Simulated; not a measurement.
Redistribution: CH8OSi2 + C2H8O2Si → CH8O2Si2 + C2H8OSi

Species: CH8OSi2 `C[SiH2]O[SiH3]`, singlet; C2H8O2Si `CC[SiH](O)O`, singlet; CH8O2Si2 `C[SiH](O)O[SiH3]`, singlet; C2H8OSi `CC[SiH2]O`, singlet. The partners trade H for OH; both sit on Si, so the bond types are kept.

Shapes, held fixed at every level: PBE0-D4/def2-TZVP. Flexible molecules stand in one conformer, not always the lowest. Programs: an electronic-structure code. Electronic energies: no zero-point or thermal term.

| level | kind | ΔE (kJ/mol) | less CCSD(T)/CBS estimate |
| --- | --- | --- | --- |
| HF/def2-TZVPP | Hartree–Fock | +2.9 | +1.4 |
| PBE-D4/def2-TZVPP | GGA | +1.1 | -0.4 |
| B3LYP-D4/def2-TZVPP | global hybrid | +1.2 | -0.3 |
| PBE0-D4/def2-TZVPP | global hybrid | +1.2 | -0.3 |
| wB97X-V/def2-TZVPP | range-separated hybrid | +1.7 | +0.2 |
| CCSD(T)/def2-TZVPP | coupled cluster or CI | +1.9 | +0.4 |
| CCSD(T)/CBS estimate | coupled cluster or CI | +1.5 | 0.0 |

The highest level, CCSD(T)/CBS estimate, gives ΔE = +1.5 kJ/mol; the levels span +1.1 to +2.9. That is about zero within the method's error. The column of differences is taken from that level and isn't an error. No measured value is set beside it here. The CBS estimate extrapolates MP2 from def2-TZVPP and def2-QZVPP and adds CCSD(T) − MP2 in the triple-zeta set, cores frozen.

Cost: 23 of the runs behind this (inputs of 12 to 13 atoms) took 1.2 s to 6.1 min of wall time each (median 6 s), on 2 to 4 threads of AMD EPYC 7R13 or Intel Xeon Platinum 8581C (where recorded), plus one NVIDIA H100 GPU for 6 of the runs. Some hosts and some GPUs were shared, so the times are rough. The program was a development build.
